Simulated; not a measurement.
`[CH3][Ti]([OH])([F])[Cl]` + `O=C/C=C\O` → `[CH3][Ti-]1([F])([Cl])[O]C=CC=[O+]1` + H₂O at 400 K and 1 bar (ligand exchange at a Ti–O bond).

Program: an electronic-structure code. Geometries: PBE0-D4/def2-TZVP. ΔE: electronic, gas phase. CBS: MP2 limit from def2 TZ/QZ plus the TZ coupled-cluster correction, frozen cores. This one scheme is used for every species. For Ti outer-core shells are correlated without core-valence functions, which leaves a few kJ/mol of doubt a bond. Scalar relativity is left out up to krypton. One conformer a species, not always the lowest.

```csv
species,CCSD(T)/CBS energy (Eh),H − E (kJ/mol),S (J/(mol·K))
`[CH3][Ti]([OH])([F])[Cl]`,-1524.31841,172.3,419.7
`O=C/C=C\O`,-266.88308,200.8,313.0
`[CH3][Ti-]1([F])([Cl])[O]C=CC=[O+]1`,-1714.84158,306.2,496.2
H₂O,-76.37941,69.8,198.6
```

H − E and S are ideal-gas, rigid-rotor, harmonic terms from PBE0-D4/def2-TZVP, for one conformer and one mirror image of each species. 1 Eh = 2625.50 kJ/mol, R = 8.31446 J/(mol·K).

Task: By hand: ΔE, ΔH, ΔS and ΔG.

Result: ΔE = (-1714.84158) + (-76.37941) − (-1524.31841) − (-266.88308) = -0.01950 Eh = -51.2 kJ/mol. Δ(H − E) = 306.2 + 69.8 − 172.3 − 200.8 = 2.9, so ΔH = -48.3 kJ/mol. ΔS = 496.2 + 198.6 − 419.7 − 313.0 = -37.9 J/(mol·K). ΔG = -48.3 − 400 × (-37.9)/1000 = -33.1 kJ/mol.

Task: By hand: the equilibrium constant, and the temperature at which ΔG would vanish if ΔH and ΔS stayed fixed.

Result: log₁₀ K = −ΔG/(RT ln 10) = 4.3. ΔG = 0 at ΔH/ΔS = 1274 K.

ΔH outweighs TΔS. A doubt of 5 kJ/mol in ΔE shifts log₁₀ K by 0.7 here. Other conformers and mirror images would add mixing entropy, several J/(mol·K) or more a flexible species. Modes under 60 cm⁻¹, often nearly free rotors, make the harmonic entropy too high. These are equilibria of isolated gas molecules and say nothing of rates. Largest T1 diagnostic: 0.023 (customary marks: 0.02 for closed shells, 0.045 for open ones).

Wall times of runs on species here (3 to 15 atoms): PBE0-D4/def2-TZVP relaxation (4 runs), 0.8 s to 4.6 min each on 2 to 4 threads, plus one NVIDIA H100 GPU for one of the runs; PBE0-D4/def2-TZVP vibrational analysis (4 runs), 0.8 s to 4.3 min each on 2 to 4 threads, plus one NVIDIA H100 GPU for one of the runs. They ran on AMD EPYC 7R13 or Arm Neoverse N1 (where recorded). Some hosts and some GPUs were shared, and the program was a development build.
